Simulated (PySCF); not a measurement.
## A ladder of Hamiltonians for Cn⁹⁸⁺ (copernicium, charge +98)

Occupied: 1s1/2, 2s1/2, 2p1/2, 2p3/2, 3s1/2, 3p1/2. Hartree-Fock calculated with PySCF 2.14 in an uncontracted even-tempered set (15 s from 22 bohr⁻², ratio 2.7; 14 p from 26 bohr⁻², ratio 2.7), Gaussian nucleus throughout. NR is non-relativistic, sf-X2C the spin-free one-electron X2C Hamiltonian, X2C adds the bare one-electron spin-orbit term, X2C-SNSO screens it by Boettger's factors, DC is four-component Dirac-Coulomb, and the Gaunt and Breit terms are added at first order (total energies over the DC spinors, levels after relaxing the spinors in that mean field). QED terms are absent. Levels marked empty are virtual spinors of this ion; the basis has s and p functions only, so 3d, which can lie below the n = 4 levels, is absent.

```csv
Hamiltonian,E (hartree)
X2C,-32383.3427
X2C-SNSO,-32365.1810
DC,-32404.3387
DC+Gaunt,-32336.6122
DC+Breit,-32342.0723
```

```
   level (eV)        X2C   X2C-SNSO         DC   DC+Gaunt   DC+Breit
        1s1/2  -202879.6  -202894.7  -203328.3  -202277.0  -202340.3
        2s1/2   -49682.6   -49687.3   -49774.7   -49630.9   -49645.0
        2p1/2   -48993.0   -48741.0   -48851.9   -48616.4   -48633.1
        2p3/2   -37668.0   -37709.0   -37751.7   -37635.7   -37652.9
        3s1/2   -19683.6   -19685.1   -19706.5   -19669.4   -19674.0
        3p1/2   -19424.2   -19358.6   -19388.8   -19328.3   -19334.2
3p3/2 (empty)   -16108.8   -16120.8   -16130.9   -16101.1   -16107.1
4s1/2 (empty)   -10135.2   -10135.6   -10143.4   -10129.6   -10131.7
```

Q: How large are the two-electron picture-change error of X2C and the Breit correction in the total energy?

A: X2C-1e lies 20.9961 hartree above Dirac-Coulomb; Gaunt adds 67.7265 and the full Breit term 62.2665 hartree.

```
interval (eV)    X2C  X2C-SNSO     DC  DC+Gaunt  DC+Breit
2p3/2 − 2p1/2  11330     11030  11100     10980     10980
```

Weight of the small component: 1s1/2 0.206, 2s1/2 0.0515, 2p1/2 0.0520, 2p3/2 0.0397, 3s1/2 0.0200, 3p1/2 0.0200, 3p3/2 0.0165, 4s1/2 0.00990.

The whole ladder took 66 s of wall time on 1 thread of Neoverse-V2 (shared host), launched as `OMP_NUM_THREADS=1 python relrun3.py TASK.json OUT` (a driver that calls PySCF for each Hamiltonian).
